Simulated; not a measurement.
All-electron atom: Sg4+ in [Rn] 5f14 6d2.

All-electron calculation, scalar-relativistic Kohn-Sham, PBE, spin-unpolarised, spherical densities, point nucleus. Program: a radial shooting solver on a logarithmic mesh with Libxc functionals.

Energy parts (eV):
| part | energy |
|---|---|
| total | -1102906.73 |
| kinetic | 1412428.33 |
| electron-nucleus | -2893826.29 |
| Hartree | 395200.01 |
| exchange-correlation | -16708.78 |

Orbitals (lengths in bohr, moments of r in powers of bohr):
| orbital | occ. | eigenvalue (eV) | <r^2> |
|---|---|---|---|
| 1s | 2 | -166576.2 | 0.0001686 |
| 2s | 2 | -33052.90 | 0.002473 |
| 2p | 6 | -25639.07 | 0.002455 |
| 3s | 2 | -8740.005 | 0.01599 |
| 3p | 6 | -6747.643 | 0.01854 |
| 3d | 10 | -5419.698 | 0.01569 |
| 4s | 2 | -2440.933 | 0.07189 |
| 4p | 6 | -1796.021 | 0.08873 |
| 4d | 10 | -1289.930 | 0.09570 |
| 4f | 14 | -798.5479 | 0.08820 |
| 5s | 2 | -623.0774 | 0.2847 |
| 5p | 6 | -412.8691 | 0.3768 |
| 5d | 10 | -234.1387 | 0.4964 |
| 5f | 14 | -70.5073 | 0.8679 |
| 6s | 2 | -132.0207 | 1.285 |
| 6p | 6 | -80.3691 | 2.022 |
| 6d | 2 | -40.1653 | 4.016 |

The highest occupied level is 6d at -40.165 eV. For comparison, the ionisation energy in NIST's Atomic Spectra Database is 47.2 eV (semi-empirical). In exact Kohn-Sham theory the highest level is minus the ionisation energy, but local and semilocal functionals leave it too shallow, through self-interaction and a potential that decays too fast; potentials with the right tail come closer. The density falls to 0.001 e/bohr^3 at r = 3.37 bohr.

Beside tabulated values, note that spin-unpolarised runs miss the spin-polarisation part of the exchange energy of open shells, and scalar-relativistic runs lack spin-orbit coupling.

Run time: the calculation behind this took 0.2 s (wall time) on one thread (processor not recorded).
